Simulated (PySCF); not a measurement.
**Electron correlation in Cm (curium, neutral)**

[Rn] 5f7 6d2 7s1, high-spin 11F determinant (an excited configuration). Calculation: PySCF 2.14, in cc-pVDZ-X2C (9s8p6d4f1g, 100 functions); scalar relativity by spin-free X2C-1e. Frozen: [Xe] 4f14 5d10; 18 electrons correlated.

```json
{"level": "CCSD", "correlation energy (mhartree)": "-449.27"}
{"level": "(T)", "correlation energy (mhartree)": "-11.86"}
{"level": "CCSD(T)", "correlation energy (mhartree)": "-461.13"}
```

Diagnostics: T1 = 0.011, D1 = 0.0485, largest double amplitude 0.033.

**Question.** Is a single reference adequate?

**Answer.** Yes, within this model without spin-orbit coupling: T1 lies below 0.03 and no double amplitude reaches 0.07.
